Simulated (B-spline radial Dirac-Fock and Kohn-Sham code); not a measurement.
## Core and valence levels of No⁸²⁺

System: No⁸²⁺, configuration [Ar] 3d2; nuclear rms radius 5.8989 fm (A = 259).

Level of theory: Dirac-Fock energy differences between relaxed states, corrected for Breit and QED terms; a radial atomic solver. No correlation. Energies are counted from the vacuum level.

All terms are in eV, carry their sign (relaxation lowers the binding energy) and add up to the binding energy; ⟨r⟩ is the mean radius of the orbital in the initial state.

| subshell | −ε (Koopmans) | relaxation | Breit | QED | binding energy | ⟨r⟩ (bohr) |
| --- | --- | --- | --- | --- | --- | --- |
| K (1s) | 157817.6 | -49.82 | -693.52 | -372.93 | ? | 0.012 |
| L1 (2s) | 36672.1 | -12.53 | -91.03 | -67.44 | 36501.1 | 0.048 |
| L2 (2p1/2) | 35767.5 | -17.01 | -148.08 | -9.66 | 35592.7 | 0.038 |
| L3 (2p3/2) | 29188.1 | -11.56 | -69.35 | -10.15 | 29097.0 | 0.049 |
| M1 (3s) | 14181.4 | -1.70 | -22.17 | -17.45 | 14140.1 | 0.120 |
| M2 (3p1/2) | 13806.3 | -2.26 | -35.94 | -3.30 | 13764.8 | 0.111 |
| M3 (3p3/2) | 12064.6 | -1.47 | -16.74 | -3.47 | 12042.9 | 0.129 |
| M4,5 (3d) | 11436.2 | -1.96 | -10.56 | 0.15 | 11423.9 | 0.115 |

Problem. Which binding energy belongs in the row of K (1s)?

Solution. 156701.4 eV, the sum of the terms in that row (to rounding).

For the deepest level, K (1s), the Breit terms make up -0.443 % of the binding energy, QED -0.238 % and orbital relaxation -0.032 %.

Going to the tabulated ground configuration of the next ion removes an electron from M4,5 (3d), computed at 11423.9 eV. NIST lists 11630 ± 170 eV as the ionisation energy of this species (theoretical), +206.12 eV from the computed value. Where a p, d or f shell is open in either ion the computed value averages over both j values and all terms, while the table refers to the lowest levels; that difference holds spin-orbit splitting (largest in heavy or highly charged ions), term energies where several electrons share open shells, and correlation, and it can reach 10 % or more.
